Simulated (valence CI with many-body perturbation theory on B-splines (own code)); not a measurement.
**Th LXVIII: calculated level list**

Level of theory: configuration interaction combined with many-body perturbation theory (CI+MBPT): five valence electrons over a frozen Dirac-Fock core [Ar], radial functions for each j: 7 s, 7 p, 8 d, 6 f, 4 g, 1 h, with the one-electron correlation potential Σ1, the two-electron term Σ2, the three-electron term Σ3, Breit, model QED; selected CI, second order for the rest, scaled by the run's own slope (own B-spline code, finite nucleus).

The last digits are not significant, and no measured levels were compared; by estimate large intervals hold to a few tenths of a per cent, small ones and those within an open d or f shell to about a per cent. The list stops below the first excitations out of the core. Only levels of the ground parity were solved; by the run's estimate the other parity begins above the list, which can be wrong where configurations are misplaced.

Levels 1 to 10 of 10, with energies above the lowest level, (3d3/2^4 3d5/2) J=5/2. "Leading %" is the weight of the configuration and term that name the level; weights of strongly mixed levels are sums over their largest components and can fall short, so below about 35 % the name and the second component can differ from the true leading terms, or belong to a minority configuration. In the jj column 3d3/2^4 stands for four electrons in 3d with j = 3/2.

| No. | Configuration | Term | J | E (eV) | Leading % | Leading jj | Second component | g |
| --- | --- | --- | --- | --- | --- | --- | --- | --- |
| 1 | 3d⁵ | ²D | 5/2 | 0.00 | 28 | 3d3/2^4 3d5/2 (99 %) | 22 % 3d⁵ ⁴P | 1.220 |
| 2 | 3d⁵ | ⁶S | 5/2 | 163.64 | 29 | 3d3/2^3 3d5/2^2 (99 %) | 24 % 3d⁵ ⁴P | 1.307 |
| 3 | 3d⁵ | ⁴G | 7/2 | 177.28 | 30 | 3d3/2^3 3d5/2^2 (100 %) | 27 % 3d⁵ ²F | 1.155 |
| 4 | 3d⁵ | ²H | 11/2 | 177.73 | 47 | 3d3/2^3 3d5/2^2 (100 %) | 28 % 3d⁵ ⁴G | 1.081 |
| 5 | 3d⁵ | ⁴D | 3/2 | 180.69 | 37 | 3d3/2^3 3d5/2^2 (100 %) | 26 % 3d⁵ ⁴P | 1.104 |
| 6 | 3d⁵ | ²G | 9/2 | 186.22 | 37 | 3d3/2^3 3d5/2^2 (99 %) | 23 % 3d⁵ ⁴F | 1.118 |
| 7 | 3d⁵ | ²D | 5/2 | 192.09 | 41 | 3d3/2^3 3d5/2^2 (99 %) | 22 % 3d⁵ ²F | 1.114 |
| 8 | 3d⁵ | ²F | 7/2 | 197.21 | 39 | 3d3/2^3 3d5/2^2 (100 %) | 37 % 3d⁵ ²G | 1.053 |
| 9 | 3d⁵ | ²S | 1/2 | 199.35 | 37 | 3d3/2^3 3d5/2^2 (98 %) | 33 % 3d⁵ ⁴P | 1.705 |
| 10 | 3d⁵ | ²D | 3/2 | 222.89 | 67 | 3d3/2^3 3d5/2^2 (98 %) | 15 % 3d⁵ ⁴F | 0.803 |

The ionisation energy to 3d⁴ ³P0 of the next ion comes out as 7814.9 eV (NIST: 7810 ± 40 eV (theoretical)). All 10 levels together are meant to be complete up to 326.12 eV.

Time and hardware: the run behind this took 56 s of wall time on one thread of Intel Xeon Platinum 8259CL (Skylake/Cascade Lake). The host was shared, so the time is rough.
